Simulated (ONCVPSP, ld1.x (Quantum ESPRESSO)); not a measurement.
Hardness and transferability of assorted potentials

Generated with ld1.x 7.5 (TM, RRKJ, ultrasoft, PAW), atompaw 4.2 or ONCVPSP 4.0.1. The cutoff is in Ry: for ld1.x and atompaw files where the sum of valence levels is converged to 10 mRy in a Bessel basis, for ONCV files where the hardest occupied wave has 1 mHa per electron of residual kinetic energy. The error is the largest all-electron minus pseudo excitation energy over each file’s own four to seven test configurations (ionisations up to +4, promotions, holes and added fractions of an electron), all of which were solved. The labels leave out finer settings (local radius, basis sizes, second energies), which also bear on the numbers. Spin-polarised tests are not counted. The rows are a selection from randomly drawn settings: files with unsolved tests, undetermined cutoffs or missed reference levels are left out.

A true bound ghost makes a file unfit for plane-wave use even where its test errors are small: the radial tests pick states by their node count and pass the ghost by.

| element | potential | cutoff (Ry) | largest error (meV) | bound ghosts |
| --- | --- | --- | --- | --- |
| Be | ONCV, LDA (Perdew-Zunger), scalar-relativistic, rc 0.65/0.65/0.60 (spd), local d, core correction no, reference 1s2 2s0.5, qcut 14.5/13.1/15.1, projectors 2/2/0 | 201 | +0.8 | none |
| N | ONCV, PBE, non-relativistic, rc 0.80/2.05 (sp), local smoothed, core correction no, reference 2s2 2p2.75, qcut 9.8/5.7, projectors 2/2 | 64 | +661 | none |
| O | ONCV, PBE, non-relativistic, rc 0.70/2.15 (sp), local smoothed, core correction yes, reference 2s2 2p4, qcut 9.3/5.4, projectors 2/2 | 83 | +4517 | none |
| I | ONCV, LDA (Perdew-Zunger), scalar-relativistic, rc 1.75/2.20/0.90 (spd), local smoothed, core correction yes, reference 4d10 5s2 5p5, qcut 3.3/3.2/11.2, projectors 1/2/2 | 112 | -241 | s, p |
| Ac | ONCV, LDA (Perdew-Zunger), scalar-relativistic, rc 2.70/1.95/3.20/3.35 (spdf), local smoothed, core correction yes, reference 6s2 6p6 6d1 7s1.5, qcut 3.6/4.3/2.9/3.9, projectors 2/1/1/2 | 35 | -297 | none |

Question: Fill in the row for Hf: TM, PBE, scalar-relativistic, rc 2.25/2.30/2.70 (spd), local s, core correction no, reference 5p6 5d2 6s2 6p0.

Answer: cutoff 25 Ry, largest error -835 meV, bound ghosts: none.

Question: Fill in the row for Mn: ONCV, PBE, scalar-relativistic, rc 1.30/1.40/0.95 (spd), local smoothed, core correction yes, reference 3s2 3p6 3d5, qcut 7.6/12.4/9.8, projectors 2/3/3.

Answer: cutoff 626 Ry, largest error -155 meV, bound ghosts: none.

Question: Fill in the row for Ta: ONCV, PBE, fully relativistic, rc 1.85/1.65/2.25 (spd), local smoothed, core correction yes, reference 5s2 5p6 5d3 6s2, qcut 5/10.2/7.3, projectors 2/3/1.

Answer: cutoff 57 Ry, largest error -35 meV, bound ghosts: none.

Timing: 8 timed runs behind this took 1.7 to 8 s of wall time each (median 3.5 s), on one thread (processor not recorded).
